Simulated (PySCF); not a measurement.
Unrelated species, one level of theory. Theory: PySCF 2.14.0, density-fitted response routines, TDDFT PBE0/def2-SVPD, vertical, gas phase, core orbitals frozen in the response. Geometries: GFN2-xTB; one conformer of each isolated species. Triplets are in the Tamm–Dancoff approximation.

Problem. Rank by computed S1–T1 gap, highest first.
A. `C=N[SiH2]CC#N` (C3H6N2Si)
B. `FCCF` (C2H4F2)
C. `C=C(C#CC)CO` (C6H8O)
D. `CC1=CCCC1=O` (C6H8O)
E. `C1C(C=C)=C1CO` (C6H8O)

Solution. E (2.16 eV), C (1.80 eV), A (0.62 eV), D (0.47 eV), B (0.32 eV).

```tsv
SMILES	S1−T1 (eV)	S1 (eV)	T1 (eV)	S1 mainly	T1 mainly	f(S1)
C=CC1=C(CO)C1	2.16	4.98	2.82	H→L (95%)	H→L (95%)	0.452
C=C(C#CC)CO	1.80	5.29	3.49	H-1→L (95%)	H→L (94%)	0.002
C=N[SiH2]CC#N	0.62	4.02	3.39	H→L (99%)	H→L (97%)	0.001
CC1=CCCC1=O	0.47	3.90	3.42	H→L (97%)	H→L (95%)	0.000
FCCF	0.32	9.11	8.79	H→L (98%)	H→L (92%)	0.022
```

H and L stand for HOMO and LUMO. For `C=C(C#CC)CO` the leading configurations of S1 and T1 differ. Singlets come from full response and triplets from the Tamm–Dancoff approximation.

Without π bonds the low states may be Rydberg-like; a valence basis with one diffuse set may place them up to an eV too high.

Cost: 5 timed runs behind this (TDDFT PBE0/def2-SVPD; inputs of 8 to 15 atoms) needed 4.7 to 42 s of wall time each (median 28 s), on one thread of various AMD EPYC and Arm Neoverse processors. The hosts were shared with other jobs, which can slow a run.
